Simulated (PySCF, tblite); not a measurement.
Isomers of C4H5N2O2S (doublet state), one GFN2-xTB conformer each. Single-point energies are computed at B3LYP/pcH-1 (PySCF, gas phase, no added dispersion term), electronic only. GFN2-xTB treats the open shell by occupation alone, and not every SCF solution was tested for stability.

```csv
SMILES,GFN2-xTB relative energy (kcal/mol)
COc1nc([CH]O)ns1,0.0
[CH2]Oc1nc(CO)ns1,23.0
```

Conformers: `[CH3:1][O:2][c:3]1[n:4][c:5]([CH:6][OH:7])[n:8][s:9]1` (doublet state) with C1–O2–C3–N4 0°, N4–C5–C6–O7 0°, C5–C6–O7–H 0°; `[CH2:1][O:2][c:3]1[n:4][c:5]([CH2:6][OH:7])[n:8][s:9]1` (doublet state) with H–C1–O2–C3 180° and -1°, C1–O2–C3–N4 -1°, N4–C5–C6–O7 27°, C5–C6–O7–H -36°.

Problem. What does B3LYP/pcH-1 give for the same structures?

Solution. 
| SMILES | B3LYP/pcH-1 E (Eh) | B3LYP/pcH-1 (kcal/mol) | GFN2-xTB (kcal/mol) | point group |
| --- | --- | --- | --- | --- |
| COc1nc([CH]O)ns1 | -813.54412 | 0.0 | 0.0 | Cs |
| [CH2]Oc1nc(CO)ns1 | -813.50765 | 22.9 | 23.0 | C1 |

Both levels put the same isomer lowest. 

Problem. What happens when harmonic zero-point energies from GFN2-xTB frequencies are added?

Solution. 
| SMILES | ZPE (kcal/mol) | electronic (kcal/mol) | with ZPE (kcal/mol) |
| --- | --- | --- | --- |
| COc1nc([CH]O)ns1 | 58.4 | 0.0 | 0.0 |
| [CH2]Oc1nc(CO)ns1 | 57.0 | 22.9 | 21.6 |

The zero-point energies span 1.4 kcal/mol. The order is unchanged.

Wall time of the runs with 14 atoms in the input: PySCF (2 runs), 85 s to 1.7 min each. They ran on one thread of Arm Neoverse V2. The hosts were shared with other jobs.
